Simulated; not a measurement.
Lv, configuration [Rn] 5f14 6d10 7s2 7p4 (a chosen configuration; the ground configuration is not known).

Calculated with a radial shooting solver on a logarithmic mesh with Libxc functionals: scalar-relativistic Kohn-Sham, BLYP, spin-unpolarised, spherical densities, finite nucleus; Fermi nuclear charge, rms radius 6.12 fm (estimated from 0.836 A^(1/3) + 0.57 fm).

Energy parts (hartree):
total: -51646.9585
kinetic: 70719.4923
electron-nucleus: -139740.3528
Hartree: 18106.5331
exchange-correlation: -732.6312

Orbitals (lengths in bohr, moments of r in powers of bohr; <r^-3> diverges for s and p1/2; r(90%) holds 90 % of the orbital's charge):
| orbital | occ. | eigenvalue (hartree) | <r> | <1/r> | <r^-3> | r(90%) |
|---|---|---|---|---|---|---|
| 1s | 2 | -7791.261 | 0.009132 | 206.4 | - | 0.0176 |
| 2s | 2 | -1615.749 | 0.03842 | 48.67 | - | 0.0611 |
| 2p | 6 | -1180.338 | 0.03966 | 32.97 | 138300 | 0.0654 |
| 3s | 2 | -437.1475 | 0.1009 | 17.13 | - | 0.149 |
| 3p | 6 | -321.6082 | 0.1118 | 12.93 | 37000 | 0.168 |
| 3d | 10 | -256.7320 | 0.1037 | 11.54 | 3063 | 0.160 |
| 4s | 2 | -127.4302 | 0.2150 | 7.455 | - | 0.308 |
| 4p | 6 | -90.11648 | 0.2447 | 5.903 | 10910 | 0.352 |
| 4d | 10 | -65.48279 | 0.2530 | 5.255 | 856.1 | 0.372 |
| 4f | 14 | -43.31621 | 0.2392 | 4.881 | 200.9 | 0.363 |
| 5s | 2 | -34.49535 | 0.4216 | 3.546 | - | 0.592 |
| 5p | 6 | -21.95292 | 0.4927 | 2.844 | 3208 | 0.696 |
| 5d | 10 | -12.84885 | 0.5530 | 2.436 | 225.3 | 0.794 |
| 6s | 2 | -7.01267 | 0.8411 | 1.650 | - | 1.18 |
| 5f | 14 | -4.61360 | 0.6400 | 2.020 | 40.61 | 0.955 |
| 6p | 6 | -3.46094 | 1.050 | 1.264 | 709.0 | 1.49 |
| 6d | 10 | -0.96210 | 1.406 | 0.9220 | 33.44 | 2.06 |
| 7s | 2 | -0.78350 | 1.957 | 0.6599 | - | 2.81 |
| 7p | 4 | -0.18657 | 3.060 | 0.4122 | 64.37 | 4.60 |

The highest occupied level is 7p at -5.077 eV. The electron density at the nucleus is 5.919e+07 e/bohr^3 (large components only).

The calculation behind this needed 0.19 s (wall time) on one thread (processor not recorded).
